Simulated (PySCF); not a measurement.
Choosing a molecule for a target property.

Each SMILES stands for a single optimised conformer of the isolated species, non-relativistic unless stated; the electronic structure was computed with PySCF and density fitting.

Dipoles, sizes and rotational constants follow the conformer. The torsions of the flexible species, by atom-mapped SMILES:
- `[CH3:1][CH:2]([CH3:3])[C@@H:4]1[SiH2:5][C@H:6]1[F:7]`: C1–C2–C4–Si5 -81°
- `[CH3:1][CH2:2][C@H:3]1[CH2:4][Si@@H:5]([F:6])[CH2:7]1`: C1–C2–C3–C4 68°
- `[CH3:1]/[CH:2]=[C:3](\[F:4])[SiH2:5][CH2:6][CH3:7]`: C2–C3–Si5–C6 114°, C3–Si5–C6–C7 -56°
- `[CH3:1]/[C:2]([F:3])=[C:4](\[CH3:5])[CH2:6][SiH3:7]`: C2–C4–C6–Si7 -89°
- `[CH3:1][CH2:2]/[C:3](=[CH:4]\[SiH3:5])[CH2:6][F:7]`: C1–C2–C3–C4 -93°, C2–C3–C6–F7 -174°
- `[CH3:1][SiH:2]([CH3:3])/[CH:4]=[CH:5]\[CH2:6][F:7]`: C1–Si2–C4–C5 -67°, C4–C5–C6–F7 -144°

Problem. Wanted: electronic spatial extent ⟨r²⟩ about the centre of nuclear charge between 1140 bohr² and 1240 bohr² (CAM-B3LYP/def2-SVPD) and HOMO–LUMO gap above 10 eV (CAM-B3LYP/def2-SVPD), at GFN2-xTB geometries. Which candidate meets both?
A. `CC/C(=C\[SiH3])CF`
B. `C/C=C(\F)[SiH2]CC`
C. `CC[C@H]1C[Si@@H](F)C1`
D. `CC([C@H]1[C@H](F)[SiH2]1)C`
E. `C/C(F)=C(\C)C[SiH3]`

Solution. C. Computed values:
```
                   species  electronic spatial extent ⟨r²⟩ about the centre of nuclear charge  HOMO–LUMO gap
CC([C@H]1[C@H](F)[SiH2]1)C                                                         1119 bohr²        9.02 eV
       C/C(F)=C(\C)C[SiH3]                                                         1163 bohr²        8.83 eV
     CC[C@H]1C[Si@@H](F)C1                                                         1187 bohr²       10.72 eV
         CC/C(=C\[SiH3])CF                                                         1235 bohr²        9.37 eV
         C/C=C(\F)[SiH2]CC                                                         1246 bohr²        9.58 eV
```

Problem. Wanted: lowest singlet excitation between 6.1 eV and 6.6 eV (TDDFT CAM-B3LYP/def2-SVPD) and HOMO energy above -8.8 eV (CAM-B3LYP/def2-SVPD), at GFN2-xTB geometries. Which candidate meets both?
A. `CC[C@H]1C[Si@@H](F)C1`
B. `CC([C@H]1[C@H](F)[SiH2]1)C`
C. `C[SiH](C)/C=C\CF`
D. `F/C([SiH2]CC)=C\C`
E. `C/C(F)=C(\C)C[SiH3]`

Solution. B. Computed values:
| species | lowest singlet excitation | HOMO energy |
| --- | --- | --- |
| C/C(F)=C(\C)C[SiH3] | 5.98 eV | -7.75 eV |
| CC([C@H]1[C@H](F)[SiH2]1)C | 6.18 eV | -8.17 eV |
| C[SiH](C)/C=C\CF | 6.57 eV | -9.11 eV |
| F/C([SiH2]CC)=C\C | 6.71 eV | -8.56 eV |
| CC[C@H]1C[Si@@H](F)C1 | 7.21 eV | -9.40 eV |

Cost: 6 timed runs behind this (TDDFT CAM-B3LYP/def2-SVPD; inputs of 18 atoms) needed 1.7 to 1.9 min of wall time each (median 1.8 min), on one thread of Arm Neoverse N1. The hosts were shared with other jobs.
